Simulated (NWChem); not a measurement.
BH$_{4}$OCl; SMILES of its parts BCl.O

```xyz
7

B      0.8414    -0.4368     0.0000
H      1.4262    -0.6476    -1.0481
H      1.4262    -0.6476     1.0481
Cl    -0.1440     1.1306     0.0000
O     -0.3477    -1.6166     0.0000
H     -0.9149    -1.4045    -0.7741
H     -0.9149    -1.4045     0.7741
```
Atoms are numbered in this order, from 1.

Results from NWChem. Pople sets run with spherical d functions. Structure relaxed at the PBE-D3(BJ)/def2-SVP level. B3LYP is NWChem's, with the RPA form of VWN correlation.

Taking B3LYP/def2-TZVPD as the yardstick, which of these has the fewest basis functions while keeping “dipole (D)” within 0.1 D of it: B3LYP/6-311G**; B3LYP/3-21G; B3LYP/6-31G*; B3LYP/6-31+G*; B3LYP/6-311++G**; B3LYP/STO-3G?

none of them.
```
level             basis functions  dipole (D)
----------------  ---------------  ----------
B3LYP/STO-3G                   23        5.01
B3LYP/3-21G                    39        4.78
B3LYP/6-31G*                   54        4.44
B3LYP/6-31+G*                  66        4.24
B3LYP/6-311G**                 86        4.42
B3LYP/6-311++G**              102        4.19
B3LYP/def2-TZVPD              159        4.03
```

The yardstick is one finite set, not the basis-set limit.
